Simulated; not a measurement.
Values are calculated unless marked as measured or tabulated.
All-electron atom: Cn in [Rn] 5f14 6d10 7s2 (a chosen configuration; the ground configuration is not known).

Level of theory: scalar-relativistic Kohn-Sham, r2SCAN, spin-polarised, spherical densities, finite nucleus; meta-GGA in the generalised Kohn-Sham scheme; Fermi nuclear charge, rms radius 6.07 fm (estimated from 0.836 A^(1/3) + 0.57 fm) (a radial shooting solver on a logarithmic mesh with Libxc functionals).

Energy parts (eV):
| part | energy |
|---|---|
| total | -1276627.24 |
| kinetic | 1689471.39 |
| electron-nucleus | -3402566.85 |
| Hartree | 455028.84 |
| exchange-correlation | -18560.62 |

Orbitals (lengths in bohr, moments of r in powers of bohr; <r^-3> diverges for s and p1/2; r(max) is where P^2 peaks):
orbital  occ.  eigenvalue (eV)      <r^4>  <r^-3>   <1/r>    r(max)
1s          2        -192337.6  6.225e-08       -   187.1  0.005268
2s          2        -39194.27  7.571e-06       -   44.20   0.03428
2p          6        -29445.89  9.221e-06  116200   31.38   0.03184
3s          2        -10517.65  0.0002696       -   15.75   0.09929
3p          6        -7911.747  0.0004016   30640   12.29    0.1079
3d         10        -6324.689  0.0003253    2680   11.04   0.08954
4s          2        -3007.414   0.005029       -   6.872    0.2203
4p          6        -2162.919   0.008178    8909   5.591    0.2465
4d         10        -1556.566   0.009992   735.6   4.995    0.2494
4f         14        -994.3846   0.009117   172.1   4.628    0.2105
5s          2        -776.0288    0.07384       -   3.235    0.4402
5p          6        -497.3554     0.1343    2509   2.650    0.5037
5d         10        -276.4032     0.2305   184.0   2.267    0.5536
6s          2        -137.4405      1.314       -   1.473    0.8739
5f         14         -73.6246     0.5765   31.41   1.829    0.6118
6p          6         -62.5897      3.459   494.2   1.125     1.062
7s          2          -9.6132      72.06       -  0.5246     2.070
6d         10          -8.4068      23.51   19.55  0.7476     1.389

The highest occupied level is 6d at -8.407 eV. The density falls to 0.001 e/bohr^3 at r = 4.27 bohr. Summed over all electrons, <r^2> = 77.53 bohr^2, which gives a Langevin (diamagnetic) susceptibility term of -61.4 x 10^-6 cm^3/mol.

Timing: the calculation behind this took 0.33 s on one thread (processor not recorded).
